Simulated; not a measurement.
Consider the hydrogenolysis of the Al–O bond: `[CH3][Al]([Cl])[O][SiH3]` + H₂ → `[CH3][AlH][Cl]` + `O[SiH3]`.

Isolated molecules relaxed with PBE0-D4/def2-TZVP; ΔE leaves out vibrations. CCSD(T)/CBS adds triple-zeta CCSD(T) − MP2 to the extrapolated MP2 energy (def2 sets, frozen cores). This one scheme is used for every species. DFT in def2-TZVPP. HSE06 is defined as in plane-wave codes. Each species was taken in one conformer, which may not be the lowest.

```json
{"level": "LDA (SPW92)", "ΔE (kJ/mol)": "136.0", "difference from CCSD(T)/CBS": "-13.1"}
{"level": "r2SCAN-D4", "ΔE (kJ/mol)": "151.5", "difference from CCSD(T)/CBS": "2.4"}
{"level": "B97M-V", "ΔE (kJ/mol)": "138.2", "difference from CCSD(T)/CBS": "-10.9"}
{"level": "HSE06-D4", "ΔE (kJ/mol)": "139.2", "difference from CCSD(T)/CBS": "-9.9"}
{"level": "B2PLYP", "ΔE (kJ/mol)": "147.0", "difference from CCSD(T)/CBS": "-2.1"}
{"level": "BLYP", "ΔE (kJ/mol)": "138.3", "difference from CCSD(T)/CBS": "-10.8"}
{"level": "CAM-B3LYP", "ΔE (kJ/mol)": "142.7", "difference from CCSD(T)/CBS": "-6.4"}
{"level": "LC-ωPBE", "ΔE (kJ/mol)": "137.7", "difference from CCSD(T)/CBS": "-11.4"}
{"level": "CCSD(T)/def2-SVP", "ΔE (kJ/mol)": "145.6", "difference from CCSD(T)/CBS": "-3.5"}
{"level": "MP2/CBS(def2)", "ΔE (kJ/mol)": "156.1", "difference from CCSD(T)/CBS": "7.0"}
{"level": "CCSD(T)/CBS", "ΔE (kJ/mol)": "149.1", "difference from CCSD(T)/CBS": "0"}
```

Largest T1 diagnostic among the species: 0.011.

From BLYP to BHLYP (50 % exact exchange), in def2-TZVPP and without D4, ΔE moves by +4.4 kJ/mol. In def2-TZVPP, CCSD(T) changes the Hartree–Fock value by +9.4 kJ/mol (the triples alone add +2.3 kJ/mol) and MP2 changes it by +16.4 kJ/mol.

CCSD(T)/CBS has its own doubt, a few kJ/mol and more with outer-core shells, so smaller differences from it don't rank the levels.

Wall-clock times of runs on species here (2 to 11 atoms): CCSD(T)/def2-SVP single point (4 runs), 0.1 to 4.2 s each on 2 to 4 threads; PBE0-D4/def2-TZVPP single point (4 runs), 0.05 to 4.2 s each on 2 to 4 threads; B97M-V/def2-TZVPP single point (4 runs), 0.15 to 9 s each on 2 to 4 threads; HSE06-D4/def2-TZVPP single point, 4.8 s on 4 threads; CCSD(T)/def2-TZVPP single point (4 runs), 0.1 s to 1.8 min each on 2 to 4 threads; PBE0-D4/def2-TZVP vibrational analysis (4 runs), 0.15 s to 3.7 min each on 2 to 4 threads. The processor wasn't recorded. The program was a development build.
